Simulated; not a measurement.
Isomers of C3H7BSi, relaxed with PBE0-D4/def2-TZVP; electronic energies, one conformer each and not always the lowest. Functionals use def2-TZVPP; CBS adds triple-zeta CCSD(T) − MP2 to the MP2 limit of def2-TZVPP and def2-QZVPP.

Order them by energy at frozen-core CCSD(T)/CBS, lowest first. (Estimate.)
A. `B[SiH]1CC1=C`
B. `C#CB[SiH2]C`
C. `BC([SiH3])C#C`
D. `B[SiH](C)C#C`
E. `C=CB1C[SiH2]1`

B (0.0 kcal/mol), E (4.6 kcal/mol), D (5.8 kcal/mol), C (10.2 kcal/mol), A (22.0 kcal/mol).

How do B2PLYP, MP2/CBS(def2), PBE-D4, B3LYP-D4 place them (kcal/mol, against `C#CB[SiH2]C`)? (Best estimate.)

Computed: 
```
         isomer  B2PLYP  MP2/CBS(def2)  PBE-D4  B3LYP-D4
`BC([SiH3])C#C`    11.0            8.0    12.4      11.4
 `B[SiH]1CC1=C`    22.9           22.6    14.8      21.2
 `B[SiH](C)C#C`     7.1            5.3     9.6       8.0
`C=CB1C[SiH2]1`     6.0            4.8    -1.3       4.9
```

B3LYP here is the variant with VWN-RPA as its local correlation; programs differ in this.

Wall times of runs on species here (12 atoms): PBE0-D4/def2-TZVPP single point (5 runs), 1.1 to 2.9 s each; CCSD(T)/def2-TZVPP single point (5 runs), 35 s to 2.4 min each. They ran on 4 threads of various AMD EPYC and Arm Neoverse processors. The hosts were shared with other jobs. The program was a development build.
